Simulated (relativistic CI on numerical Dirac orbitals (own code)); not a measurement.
**Mt62+: q coefficients and field-shift factors**

These numbers are calculated, not measured: Dirac-Coulomb-Breit CI, orbitals from a KLI potential per configuration, derivatives by finite differences, unscaled Slater integrals, QED left out (own radial code, finite nucleus).

CI space (outside the closed core [Ar] 3d10): 4s2 4p6 4d10 4f, 4s2 4p6 4d9 4f2, 4s2 4p5 4d10 4f2, 4s2 4p6 4d10 5s, 4s2 4p6 4d10 5p, 4s 4p6 4d10 4f2, 4s2 4p6 4d9 4f 5s, 4s2 4p6 4d10 5d. Levels of other configurations are missing.

With x = (α/α₀)² − 1 an excitation energy changes as ω = ω₀ + qx; K = 2q/ω₀ is the relative enhancement. Terms are leading LS components, so labels can repeat. The field-shift factor is F = δν/δ⟨r²⟩ for the transition from the lowest level.

Lowest level 4s2 4p6 4d10 4f 2F°_5/2.

| Level | ω₀ (cm⁻¹) | q (cm⁻¹) | K | F (GHz/fm²) |
| --- | --- | --- | --- | --- |
| 4s2 4p6 4d10 4f 2F°_7/2 | 323948 | 301400 | 1.86 | 91.1 |
| 4s2 4p6 4d9 4f2 4F_5/2 | 2979868 | 30710 | 0.0206 | 412 |
| 4s2 4p6 4d9 4f2 4F_3/2 | 2984449 | 41390 | 0.0277 | 413 |
| 4s2 4p6 4d9 4f2 4G_7/2 | 3016684 | 33130 | 0.022 | 415 |
| 4s2 4p6 4d9 4f2 2K_13/2 | 3031829 | 18660 | 0.0123 | 414 |
| 4s2 4p6 4d9 4f2 4H_9/2 | 3054002 | 25150 | 0.0165 | 414 |
| 4s2 4p6 4d9 4f2 2D_5/2 | 3070448 | 35300 | 0.023 | 419 |
| 4s2 4p6 4d9 4f2 4I_11/2 | 3071597 | 21990 | 0.0143 | 416 |
| 4s2 4p6 4d9 4f2 4D_3/2 | 3109419 | 40550 | 0.0261 | 421 |
| 4s2 4p6 4d9 4f2 4G_7/2 | 3109649 | 29400 | 0.0189 | 420 |
| 4s2 4p6 4d9 4f2 4P_1/2 | 3136017 | 41790 | 0.0266 | 417 |
| 4s2 4p6 4d9 4f2 2H_9/2 | 3142430 | 27570 | 0.0175 | 421 |
| 4s2 4p6 4d9 4f2 2D_5/2 | 3260825 | 49340 | 0.0303 | 430 |
| 4s2 4p6 4d9 4f2 4F_7/2 | 3289422 | 328500 | 0.2 | 501 |
| 4s2 4p6 4d9 4f2 4K_15/2 | 3321523 | 317500 | 0.191 | 503 |
| 4s2 4p6 4d9 4f2 4F_9/2 | 3324694 | 333000 | 0.2 | 505 |
| 4s2 4p6 4d9 4f2 4F_5/2 | 3330531 | 332600 | 0.2 | 504 |
| 4s2 4p6 4d9 4f2 4H_11/2 | 3346665 | 324000 | 0.194 | 502 |
| 4s2 4p6 4d9 4f2 2G_7/2 | 3353507 | 330300 | 0.197 | 506 |
| 4s2 4p6 4d9 4f2 4H_13/2 | 3359572 | 320600 | 0.191 | 503 |
| 4s2 4p6 4d9 4f2 2H_9/2 | 3378672 | 324500 | 0.192 | 506 |
| 4s2 4p6 4d9 4f2 2L_17/2 | 3382445 | 317500 | 0.188 | 507 |
| 4s2 4p6 4d9 4f2 4D_5/2 | 3384075 | 331300 | 0.196 | 507 |

At this charge energies of transitions that change n are usually good to better than 1 %, and those within a shell (Δn = 0) to a few per cent.
